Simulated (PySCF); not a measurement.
Compound: CH₄BrNSi.
SMILES with atom numbers: `[CH2:1]=[N:2][SiH2:3][Br:4]` (hydrogens: H5, H6 on C1; H7, H8 on Si3)

Computed by this run: PBE0-D3(BJ)/def2-SVP geometry optimisation, gas phase (PySCF 2.14.0); density fitting, grid level 1; the optimiser is geomeTRIC in internal coordinates, started from a GFN2-xTB structure with every atom displaced at random (about 0.01 Å).

At the end of the run (lengths in Å): Si3–H8 1.485, Si3–H7 1.497, C1–H6 1.112, Si3–Br4 2.218, N2–Si3 1.748, C1–H5 1.106, C1=N2 1.263, C1–N2–Si3 123.8°, N2–Si3–Br4 107.8°, N2–Si3–H7 112.8°, N2–Si3–H8 108.6°, C1–N2–Si3–Br4 118°, H7–Si3–N2–C1 -1°.

Question: These geometries were met on the way; a selection of coordinates is given. Order them by energy above the end point, lowest first.
A. Si3–H8 1.484, Si3–H7 1.497, C1–H6 1.110, Si3–Br4 2.220, N2–Si3 1.736, C1–H5 1.107, C1=N2 1.260, C1–N2–Si3 128.3°, N2–Si3–Br4 107.5°, N2–Si3–H7 114.5°, N2–Si3–H8 107.8°, C1–N2–Si3–Br4 117°, H7–Si3–N2–C1 -2°
B. Si3–H8 1.486, Si3–H7 1.497, C1–H6 1.118, Si3–Br4 2.224, N2–Si3 1.739, C1–H5 1.106, C1=N2 1.257, C1–N2–Si3 131.9°, N2–Si3–Br4 107.3°, N2–Si3–H7 115.5°, N2–Si3–H8 107.8°, C1–N2–Si3–Br4 116°, H7–Si3–N2–C1 -3°
C. Si3–H8 1.429, Si3–H7 1.465, C1–H6 1.081, Si3–Br4 2.188, N2–Si3 1.722, C1–H5 1.084, C1=N2 1.270, C1–N2–Si3 136.8°, N2–Si3–Br4 101.7°, N2–Si3–H7 118.8°, N2–Si3–H8 103.7°, C1–N2–Si3–Br4 123°, H7–Si3–N2–C1 7°

Answer: A (0.007 eV), B (0.025 eV), C (0.181 eV).

| step | E above end (eV) | rms distance from the end, all atoms (Å) | largest force (eV/Å) | rms shift of all bonds from the end (Å) |
| --- | --- | --- | --- | --- |
| 3 | 0.007 | 0.054 | 0.274 | 0.005 |
| 1 | 0.025 | 0.108 | 0.313 | 0.005 |
| 0 | 0.181 | 0.190 | 1.928 | 0.032 |

Rows stand in the order of the answer.

Time and hardware: the PBE0-D3(BJ)/def2-SVP geometry optimisation behind this (8 atoms in its input) took 35 s (wall time) on one thread of Intel Xeon 6975P-C, with a peak memory of 0.41 GiB. The host was shared, so the time is rough.
